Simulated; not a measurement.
Basis-set series for `CC(I)CI`. Charge 0, multiplicity 1. I takes the def2 core potential. All single points use the PBE0-D4/def2-TZVP geometry. It is one conformer, not always the lowest.

Cartesian coordinates in Å:
```
C 0.492 -0.994 0.714
C -0.018 0.394 0.415
I 1.559 1.843 0.810
C -0.444 0.635 -1.004
I -2.205 -0.518 -1.496
H -0.312 -1.718 0.551
H 1.327 -1.254 0.059
H 0.825 -1.077 1.747
H -0.801 0.694 1.111
H -0.738 1.664 -1.184
H 0.314 0.331 -1.723
```

```json
{"functional": "PBE0-D4", "basis": "def2-SVP", "functions": "124", "energy (Eh)": "-713.14140", "HOMO (eV)": "-7.36", "LUMO (eV)": "-1.45"}
{"functional": "PBE0-D4", "basis": "def2-TZVPP", "functions": "277", "energy (Eh)": "-713.29100", "HOMO (eV)": "-7.44", "LUMO (eV)": "-1.54"}
{"functional": "ωB97M-V", "basis": "def2-SVP", "functions": "124", "energy (Eh)": "-713.13853", "HOMO (eV)": "-9.49", "LUMO (eV)": "0.58"}
{"functional": "ωB97M-V", "basis": "def2-TZVPP", "functions": "277", "energy (Eh)": "-713.29792", "HOMO (eV)": "-9.58", "LUMO (eV)": "0.40"}
```

Question: Give the rows for def2-QZVPP. (Estimate.)

Answer: Computed: 
```csv
functional,basis,functions,energy (Eh),HOMO (eV),LUMO (eV)
PBE0-D4,def2-QZVPP,515,-713.30004,-7.45,-1.57
ωB97M-V,def2-QZVPP,515,-713.30702,-9.59,0.32
```

Positive LUMOs are unbound and depend on the basis.

Wall-clock times of runs on this molecule (11 atoms): PBE0-D4/def2-TZVPP single point, 3.2 s; PBE0-D4/def2-TZVP vibrational analysis, 2.3 min. They ran on one NVIDIA H100 GPU, with 2 threads of AMD EPYC 7R13. The hosts and some GPUs were shared with other jobs. The program was a development build.
